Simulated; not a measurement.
Trend from Tl+ to U+: ionisation energy by Delta-SCF between NIST ground configurations, and size. All-electron calculation, scalar-relativistic Kohn-Sham, r2SCAN, spin-unpolarised, spherical densities, finite nucleus; meta-GGA in the generalised Kohn-Sham scheme; Fermi nuclear charge, rms radius of each element as measured or else 0.836 A^(1/3) + 0.57 fm. Program: a radial shooting solver on a logarithmic mesh with Libxc functionals.

species,configuration,IE (eV),NIST (eV),kind,outermost,<r> outermost (bohr)
Tl+,[Hg],20.831,20.428,exp.,6s,2.37
Pb+,[Hg] 6p1,13.195,15.032,exp.,6p,2.98
Bi+,[Hg] 6p2,15.230,16.703,exp.,6p,2.78
Po+,[Hg] 6p3,17.118,19,semi-emp.,6p,2.61
At+,[Hg] 6p4,18.927,17.88,semi-emp.,6p,2.46
Rn+,[Hg] 6p5,20.693,19.0,theory,6p,2.34
Fr+,[Rn],22.435,22,semi-emp.,6p,2.23
Ra+,[Rn] 7s1,9.568,10.147,exp.,7s,4.41
Ac+,[Rn] 7s2,11.818,11.75,semi-emp.,7s,3.98
Th+,[Rn] 6d1 7s2,11.920,12.1,exp.,7s,3.75
Pa+,[Rn] 5f2 7s2,12.717,11.9,semi-emp.,7s,3.81
U+,[Rn] 5f3 7s2,11.785,11.6,exp.,7s,3.74

Reference values: NIST Atomic Spectra Database (exp. = measured, semi-emp. = semi-empirical, theory = theoretical value adopted there). Spin polarisation and multiplet splitting are left out, so open shells lie too high by an amount that depends on their filling. Spin-orbit splitting is averaged out at the scalar-relativistic level.

Beside tabulated values, note that spin-unpolarised runs miss the spin-polarisation part of the exchange energy of open shells, and scalar-relativistic runs lack spin-orbit coupling.

Cost: 24 timed runs behind this took 0.16 to 0.22 s of wall time each (median 0.19 s), on one thread (processor not recorded).
